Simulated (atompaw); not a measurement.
# How hard is this lutetium (Lu) PAW (atompaw) potential?

lutetium, PAW, made with atompaw 4.2.0.5 (PBEsol, scalar-relativistic). Core [Kr] 4d10 5s2, reference 4f14 5p6 5d1 6s1 6p0 (charge +1). Waves: 6s (bound): rc 2.70 bohr; 6s channel at 2.5 Ry: rc 2.70 bohr; 5p (bound): rc 2.10 bohr; 6p (bound, empty): rc 2.70 bohr; 5d (bound): rc 2.20 bohr; 5d channel at 4.75 Ry: rc 2.20 bohr; 4f (bound): rc 1.35 bohr; 4f channel at 0.15 Ry: rc 1.35 bohr. Local part: troulliermartins scheme with l = 4 at -0.5 Ry, radius 2.15 bohr. Core correction: smooth core density matched at 1.80 bohr. Augmentation charge: besselshape compensation charge, radius 2.65 bohr; PAW radius 2.70 bohr; waves and projectors: custom polynom gramschmidtortho.

The pseudo-atom Hamiltonian at the reference potential is diagonalised in spherical Bessel functions j_l(qr) that vanish at 20 bohr, with q² up to the cutoff. All-electron valence levels (Ry): 6s -0.7517, 5p -2.8238, 6p -0.4401, 5d -0.5808, 4f -1.2041.

How do the lowest levels (Ry) of each channel move with the cutoff, and are there ghosts?

```tsv
cutoff (Ry)	s #1	s #2	p #1	p #2	p #3	d #1	f #1	Σ f·Δε (mRy)
8	-10.2673	-0.7515	-2.3464	-0.4378	-0.1398	-0.4809	-0.0702	18839.4
21	-12.6169	-0.7517	-2.8227	-0.4401	-0.1403	-0.5805	-0.0704	15878.5
45	-12.6553	-0.7517	-2.8238	-0.4401	-0.1403	-0.5808	-1.0994	1466.3
70	-12.6554	-0.7517	-2.8238	-0.4401	-0.1403	-0.5808	-1.1989	72.7
120	-12.6554	-0.7517	-2.8238	-0.4401	-0.1403	-0.5808	-1.2037	5.7
230	-12.6554	-0.7517	-2.8238	-0.4401	-0.1403	-0.5808	-1.2041	0.4
400	-12.6554	-0.7517	-2.8238	-0.4401	-0.1403	-0.5808	-1.2041	0.0
```

Result: ghost state, extra bound levels that the all-electron valence spectrum of the same l lacks: s at -172.2 eV (a true bound ghost makes a file unfit for plane-wave use); 10 mRy is reached at 110 Ry and 1 mRy at 180 Ry.

Timing: the atompaw run behind this took 29 s of wall time on one thread (processor not recorded).
